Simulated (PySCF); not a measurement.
The aim was a calculation of AgF, charge -1, doublet, geometry from GFN2-xTB (such geometries of metal compounds can be far from the true shape) (the multiplicity is a formal guess) (core potentials on Ag) (a gas-phase anion, which may not be bound at this level) with CASSCF(7,5)/def2-SVP (PySCF).

Here is a job for PySCF.
```python
from pyscf import gto, scf, mcscf
import numpy

mol = gto.M(
    atom='''
Ag   -0.00000000   -0.00000000   -0.38161678
F     0.00000000    0.00000000    1.99288764
''',
    basis='def2-svp',
    ecp={'Ag': 'def2-svp'},
    charge=-1,
    spin=1,
    verbose=4,
)

mf = scf.ROHF(mol)
mf.kernel()
mc = mcscf.CASSCF(mf, 5, 7)
mc.fix_spin_(ss=0.75)
mc.max_cycle_macro = 1
mc.kernel()
occ = numpy.linalg.eigvalsh(mc.fcisolver.make_rdm1(mc.ci, mc.ncas, mc.nelecas))[::-1]
ss = mc.fcisolver.spin_square(mc.ci, mc.ncas, mc.nelecas)[0]
print('natural occupations', occ.round(4), ' <S^2>', round(ss, 4))
```

It wrote (shortened):

```
******** <class 'pyscf.mcscf.mc1step.CASSCF'> ********
CAS (4e+3e, 5o), ncore = 11, nvir = 29
max_cycle_macro = 1
max_cycle_micro = 4
conv_tol = 1e-07
conv_tol_grad = None
orbital rotation max_stepsize = 0.02
orbital rotation threshold for CI restart = 0.01
augmented hessian ah_max_cycle = 30
augmented hessian ah_conv_tol = 1e-12
augmented hessian ah_linear dependence = 1e-14
augmented hessian ah_level shift = 1e-08
augmented hessian ah_start_tol = 2.5
augmented hessian ah_start_cycle = 3
augmented hessian ah_grad_trust_region = 3
kf_trust_region = 3
kf_interval = 4
ci_response_space = 4
ci_grad_trust_region = 3
with_dep4 0
natorb = False
canonicalization = True
sorting_mo_energy = False
ao2mo_level = 2
internal_rotation = False
******** <class 'pyscf.fci.addons.SpinPenaltyFCISolver'> ********
max. cycles = 50
conv_tol = 1e-08
davidson only = True
linear dependence = 1e-12
level shift = 0.001
max iter space = 12
nroots = 1
pspace_size = 400
spin = None
CASCI E = -245.440331864628  S^2 = 0.7500000
Set conv_tol_grad to 0.000316228
macro iter   1 ( 21 JK    4 micro), CASSCF E = -245.442428251298  dE = -2.09638667e-03  S^2 = 0.7500000
               |grad[o]|=0.00309  |grad[c]|=0.0114  |ddm|=0.0167  |maxRot[o]|=0.303
1-step CASSCF not converged,   1 macro ( 21 JK   4 micro) steps
CASSCF canonicalization
Density matrix diagonal elements [1.99647459 1.9994768  1.99924291 1.0005179  0.0042878 ]
CASSCF energy = -245.442428251298
CASCI E = -245.442428251298  E(CI) = -12.4140534559418  S^2 = 0.7500000
natural occupations [2.     1.9994 1.9963 1.0004 0.0039]  <S^2> 0.75
```

Q: Diagnose this run.

A: max_cycle_macro is too small. The run doesn't converge: `1-step CASSCF not converged,   1 macro ( 21 JK   4 micro) steps`. Mend: leave the default.
```diff
 mc.fix_spin_(ss=0.75)
-mc.max_cycle_macro = 1
 mc.kernel()
```
The mended run converges to -245.45321 Eh.
